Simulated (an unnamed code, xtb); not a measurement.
One start relaxed at several levels (xtb for GFN2-xTB, else the unnamed code in def2-TZVP; the unnamed code runs restricted): CH6F2Si2 (intended: SMILES FC[SiH2][SiH2]F), every atom displaced at random, sigma 0.10 A.

```xyz
11

F      0.4389    -1.0722     2.5513
C     -0.2706    -0.5243     1.6007
Si     0.6871    -0.3173    -0.0274
Si    -0.2878     0.7451    -1.4925
F     -0.9057     2.3277    -1.0475
H     -0.7507     0.5659     1.9610
H     -1.2637    -1.2377     1.2703
H      1.1622    -1.7231    -0.5972
H      1.9894     0.3943     0.4440
H     -1.3554    -0.0232    -2.1343
H      0.5565     0.8650    -2.5285
```
Charge 0, spin multiplicity 1.

Bonds are judged by distance (1.2 times the sum of covalent radii, 1.32 for bridging hydrogen, 1.5 where pieces are held stiffly; atoms across a flat four-ring of two O, N, S or halogen bridges, and doubly bridged s-block atoms, are not joined).

```json
[
 {"level": "GFN2-xTB", "first stationary point": "not proven a minimum (small imaginary modes left: 12i cm⁻¹)", "lowering from it (kcal/mol)": "0.0", "final structure": "same bonds", "point group": "C1", "C–F bonds (Å)": "1.381", "C–Si bonds (Å)": "1.923", "F–Si bonds (Å)": "1.616", "lowest mode (cm⁻¹)": "12i", "rough cost (core-s, shared machine)": "-"},
 {"level": "PBE", "first stationary point": "minimum", "lowering from it (kcal/mol)": "0.0", "final structure": "same bonds", "point group": "C1", "C–F bonds (Å)": "1.410", "C–Si bonds (Å)": "1.912", "F–Si bonds (Å)": "1.628", "lowest mode (cm⁻¹)": "44", "rough cost (core-s, shared machine)": "300"},
 {"level": "PBE0", "first stationary point": "minimum", "lowering from it (kcal/mol)": "0.0", "final structure": "same bonds", "point group": "C1", "C–F bonds (Å)": "[?]", "C–Si bonds (Å)": "[?]", "F–Si bonds (Å)": "[?]", "lowest mode (cm⁻¹)": "45", "rough cost (core-s, shared machine)": "600"}
]
```

### Question
Estimate the withheld PBE0 entries.

### Answer

- PBE0, C–F bonds (Å): 1.390
- PBE0, C–Si bonds (Å): 1.900
- PBE0, F–Si bonds (Å): 1.608
